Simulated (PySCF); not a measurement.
**How methods differ on the ionisation energy of Bk⁸⁸⁺**

Bk⁸⁸⁺ [He] 2s2 2p5 (2P) → Bk⁸⁹⁺ [He] 2s2 2p4 (3P), as a difference of total energies. Computed with PySCF 2.14 in an uncontracted even-tempered set (18 s from 78 bohr⁻², ratio 2.2; 13 p from 100 bohr⁻², ratio 2.2; 5 d from 390 bohr⁻², ratio 2.4; 5 f from 580 bohr⁻², ratio 2.4; 4 g from 870 bohr⁻², ratio 2.4), with scalar relativity by spin-free X2C-1e. Correlated levels: nothing frozen; virtual orbitals above 40 to 60 times the deepest correlated orbital energy dropped. The calculations carry no spin-orbit coupling.

| method | ionisation energy (eV) |
| --- | --- |
| UHF | 30305.4 |
| LDA | 30295.0 |
| PBE | 30303.5 |
| PBE0 | 30304.5 |
| r2SCAN | 30312.4 |
| r2SCANh | 30311.9 |
| PBEsol | 30298.3 |
| MP2 (all electrons) | 30307.5 |
| SCS-MP2 (all electrons) | 30307.4 |

Q: How much does correlation contribute at MP2 (all electrons)?

A: 30307.5 − (30305.4) = 2.1 eV, measured against UHF.

Spin-orbit coupling is strong in these open shells (close to jj coupling). The scalar numbers leave it out and a first-order estimate fails, so it can dominate the gap to the real levels.

For this ion Breit and QED terms and the two-electron picture change, all absent here, outweigh the differences among the correlated methods.

For comparison: 28800 ± 300 eV (theoretical estimate listed by NIST; NIST Atomic Spectra Database, ionization energies).
